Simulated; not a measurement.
The numbers below are computed, except where a source is named.
P V, configuration [He] 2s2 2p5 3s2 (not the ground configuration).

Code: a radial shooting solver on a logarithmic mesh with Libxc functionals. Model: scalar-relativistic Kohn-Sham, PBEsol, spin-polarised, spherical densities, finite nucleus; open shells are filled with parallel spins first; Fermi nuclear charge, rms radius 3.1889 fm.

Energy parts (eV):
| part | energy |
|---|---|
| total | -9047.175 |
| kinetic | 9077.718 |
| electron-nucleus | -20797.874 |
| Hartree | 3219.121 |
| exchange-correlation | -546.140 |

Orbitals (lengths in bohr, moments of r in powers of bohr; <r^-3> diverges for s and p1/2; r(max) is where P^2 peaks):
orbital  occ.  eigenvalue (eV)  <r^-3>   r(max)
1s up       1        -2173.830       -  0.06773
1s down     1        -2171.900       -  0.06770
2s up       1        -252.6238       -   0.4123
2s down     1        -249.1834       -   0.4133
2p up       3        -205.3483   68.86   0.3446
2p down     2        -201.4475   68.12   0.3461
3s up       1         -63.7997       -    1.359
3s down     1         -63.4356       -    1.368
3p up       0         -52.5661   8.917    1.427
3p down     0         -52.2074   8.817    1.439

The highest occupied level is 3s down at -63.436 eV. The spin density at the nucleus is -0.144 e/bohr^3 (1s -1.321, 2s 0.996, 3s 0.180). Summed over all electrons, <r^2> = 7.217 bohr^2, which gives a Langevin (diamagnetic) susceptibility term of -5.72 x 10^-6 cm^3/mol. The density falls to 0.001 e/bohr^3 at r = 2.86 bohr. Spin moment in Bohr magnetons: 1.

The calculation behind this took 0.09 s of wall time on one thread (processor not recorded).
